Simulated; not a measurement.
Results of a calculation; reference values are marked as such.
The einsteinium ion Es2+ inside a hard spherical wall (all orbitals vanish at R), configuration held at [Rn] 5f11 and not refilled when levels cross. Code: a radial shooting solver on a logarithmic mesh with Libxc functionals. Model: scalar-relativistic Kohn-Sham, PBEsol, spin-polarised, spherical densities, point nucleus; open shells are filled with parallel spins first (spin-orbit coupling, left out, can overturn this in heavy ions). Eigenvalues in eV for spin up, with the zero of energy where the potential of the charges vanishes at infinity; a dash marks a level that is unbound or too diffuse for the functional's potential to be trusted. A positive occupied level is held by the wall or, in an anion where self-interaction has pushed it up, behind a barrier. The pressure on the wall is -dE/dV.

R (bohr),E (hartree),kinetic (hartree),e(5d),e(6s),e(6p),e(5f),"e(7s, empty)","e(6d, empty)",pressure (GPa)
free,-33822.4727,41316.655,-146.66,-73.566,-39.619,-19.800,-15.535,-13.214,0
12,-33822.4727,41316.655,-146.66,-73.566,-39.619,-19.800,-15.535,-13.214,< 0.0001
10,-33822.4727,41316.655,-146.66,-73.566,-39.619,-19.800,-15.535,-13.214,< 0.0001
8,-33822.4727,41316.656,-146.66,-73.565,-39.618,-19.799,-15.514,-13.203,0.000713
6,-33822.4721,41316.662,-146.62,-73.533,-39.591,-19.764,-15.088,-13.008,0.0907
4,-33822.4100,41317.181,-145.26,-72.431,-38.564,-18.516,-8.407,-9.949,22.2
3.5,-33822.2584,41318.281,-143.26,-70.842,-36.928,-16.673,-0.933,-6.440,102
3,-33821.7153,41321.724,-138.46,-67.053,-32.622,-12.218,15.663,1.473,504
2.5,-33819.6706,41332.854,-127.09,-57.616,-20.748,-1.406,55.244,20.781,2810

Time and hardware: 9 timed runs behind this took 0.46 to 0.53 s of wall time each (median 0.49 s), on one thread (processor not recorded).
